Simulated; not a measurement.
The manganese ion Mn2+, 23 electrons, occupied as [Ar] 3d5.

All-electron calculation, non-relativistic Kohn-Sham, LDA (Slater exchange, Perdew-Wang correlation), spin-unpolarised, spherical densities, point nucleus. Program: a radial shooting solver on a logarithmic mesh with Libxc functionals.

Energy parts (eV):
part                      energy
total                 -31226.422
kinetic                31187.938
electron-nucleus      -73856.612
Hartree                12775.468
exchange-correlation   -1333.216

Orbitals (lengths in bohr, moments of r in powers of bohr; r(max) is where P^2 peaks):
| orbital | occ. | eigenvalue (eV) | r(max) |
|---|---|---|---|
| 1s | 2 | -6377.246 | 0.04061 |
| 2s | 2 | -748.6620 | 0.2357 |
| 2p | 6 | -645.2893 | 0.1894 |
| 3s | 2 | -101.5314 | 0.7441 |
| 3p | 6 | -72.0062 | 0.7546 |
| 3d | 5 | -24.7761 | 0.7545 |

The highest occupied level is 3d at -24.776 eV. Summed over all electrons, <r^2> = 16.62 bohr^2, which gives a Langevin (diamagnetic) susceptibility term of -13.2 x 10^-6 cm^3/mol. The density falls to 0.001 e/bohr^3 at r = 3.08 bohr. For comparison, the ionisation energy in NIST's Atomic Spectra Database is 33.67 eV (measured). In exact Kohn-Sham theory the highest level is minus the ionisation energy, but local and semilocal functionals leave it too shallow, through self-interaction and a potential that decays too fast; potentials with the right tail come closer. Virial ratio -V/T = 2.00123.

Beside tabulated values, note that spin-unpolarised runs miss the spin-polarisation part of the exchange energy of open shells.

The calculation behind this took 0.06 s (wall time) on one thread (processor not recorded).
